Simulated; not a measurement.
## Abstraction of F: GeF4 + InH2 → GeF3 + InH2F

Species: GeF4 (tetrafluorogermane) `[F][Ge]([F])([F])[F]`, singlet; InH2 `[InH2]`, doublet; GeF3 `[F][Ge]([F])[F]`, doublet; InH2F `[F][InH2]`, singlet. A radical takes F: the energy is the difference in strength between the Ge–F bond broken and the In–F bond made.

Shapes, held fixed at every level: PBE0-D4/def2-TZVP. Programs: an electronic-structure code. The zero-point and thermal change to 298 K, harmonic and unscaled (PBE0-D4/def2-TZVP), is +2.1 kJ/mol.

Task: Estimate ΔH(298 K) of this reaction.

Result: The highest level, CCSD(T)/def2-TZVPP, gives ΔH(298 K) = +50.9 kJ/mol; the levels span +12.9 to +59.7. The column of differences is taken from that level and isn't an error. No measured value is set beside it here. Open shells run unrestricted unless RO is named. For atoms past krypton def2 sets carry core potentials with scalar relativity. Relativity is left out for Ge unless named. Correlated rows may include outer-core shells of Ge, In, which these sets cover unevenly. Core time is wall time times threads, on shared x86 and Arm servers, and rough.

| level | kind | ΔH(298 K) (kJ/mol) | less CCSD(T)/def2-TZVPP | core time (sum over the molecules) |
| --- | --- | --- | --- | --- |
| HF/def2-TZVPP | Hartree–Fock | +59.7 | +8.8 | – |
| PBE-D4/def2-TZVPP | GGA | +12.9 | -38.0 | 11 s |
| r2SCAN-D4/def2-TZVPP | meta-GGA | +28.3 | -22.6 | 22 s |
| PBE0-D4/def2-TZVPP | global hybrid | +31.6 | -19.3 | 13 s |
| r2SCAN0-D4/def2-TZVPP | global hybrid | +40.8 | -10.1 | 23 s |
| B2PLYP/def2-TZVPP | double hybrid | +31.6 | -19.3 | 21 s |
| CCSD/def2-SVP | coupled cluster or CI | +58.7 | +7.8 | – |
| CCSD(T)/def2-TZVPP | coupled cluster or CI | +50.9 | 0.0 | 2 min |

Cost: 32 timed runs behind this (inputs of 3 to 5 atoms) took 0.5 to 47 s of wall time each (median 1.6 s), on 2 to 4 threads of Intel Xeon 6975P-C (where recorded). For example: PBE-D4/def2-TZVPP single point (4 runs), 0.7 to 1.9 s each; PBE0-D4/def2-TZVP vibrational analysis (4 runs), 7 to 32 s each. The times give a sense of scale, and aren't a controlled comparison. Some hosts were shared, so the times are rough. The program was a development build.
